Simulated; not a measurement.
Values are calculated unless marked as measured or tabulated.
Question: Isoelectronic series with 5 electrons, each ion in its NIST ground configuration. Level of theory: Dirac Kohn-Sham, PBE, spin-unpolarised, spherical densities, point nucleus; open shells fill j = l - 1/2 first (a radial shooting solver on a logarithmic mesh with Libxc functionals). Total energies (hartree) and mean radii <r> (bohr) (* marks an orbital that is empty in some or all of the ions):

| ion | configuration | E (hartree) | 2p3/2* | 2p1/2 | 2s1/2 |
|---|---|---|---|---|---|
| B | [He] 2s2 2p1 | -24.60328 | 2.302 | 2.301 | 1.952 |
| Ne5+ | [He] 2s2 2p1 | -116.06741 | 0.6677 | 0.6666 | 0.7347 |
| P10+ | [He] 2s2 2p1 | -276.86377 | 0.3983 | 0.3968 | 0.4536 |
| Ca15+ | [He] 2s2 2p1 | -507.66912 | 0.2842 | 0.2822 | 0.3276 |
| Mn20+ | [He] 2s2 2p1 | -809.50960 | 0.2209 | 0.2185 | 0.2558 |
| Zn25+ | [He] 2s2 2p1 | -1183.75725 | 0.1806 | 0.1777 | 0.2093 |
| Br30+ | [He] 2s2 2p1 | -1632.15846 | 0.1526 | 0.1493 | 0.1766 |
| Rh40+ | [He] 2s2 2p1 | -2760.53475 | 0.1163 | 0.1120 | 0.1336 |
| Sn45+ | [He] 2s2 2p1 | -3446.30606 | 0.1039 | 0.09910 | 0.1185 |
| Cs50+ | [He] 2s2 2p1 | -4217.9822 | 0.09374 | 0.08848 | 0.1062 |
| Nd55+ | [He] 2s2 2p1 | -5080.1005 | 0.08536 | 0.07958 | 0.09586 |
| Tb60+ | [He] 2s2 2p1 | -6038.0946 | 0.07829 | 0.07199 | 0.08704 |
| Yb65+ | [He] 2s2 2p1 | -7098.4977 | 0.07225 | 0.06541 | 0.07940 |
| Re70+ | [He] 2s2 2p1 | -8269.2157 | 0.06702 | 0.05962 | 0.07269 |
| Hg75+ | [He] 2s2 2p1 | -9559.9036 | 0.06245 | 0.05446 | 0.06673 |
| At80+ | [He] 2s2 2p1 | -10982.4932 | 0.05842 | 0.04981 | 0.06137 |
| Th85+ | [He] 2s2 2p1 | -12551.9568 | 0.05483 | 0.04558 | 0.05650 |
| Am90+ | [He] 2s2 2p1 | -14287.4449 | 0.05161 | 0.04168 | 0.05203 |
| Fm95+ | [He] 2s2 2p1 | -16214.0549 | 0.04870 | 0.03805 | 0.04789 |
| Db100+ | [He] 2s2 2p1 | -18365.7142 | 0.04607 | 0.03464 | 0.04400 |

Estimate the row of Zr35+ ([He] 2s2 2p1).

Answer: E (hartree) -2156.87448; 2p3/2* 0.1321; 2p1/2 0.1283; 2s1/2 0.1524.

Timing: 21 timed runs behind this needed 0.02 to 0.03 s of wall time each (median 0.02 s), on one thread (processor not recorded).
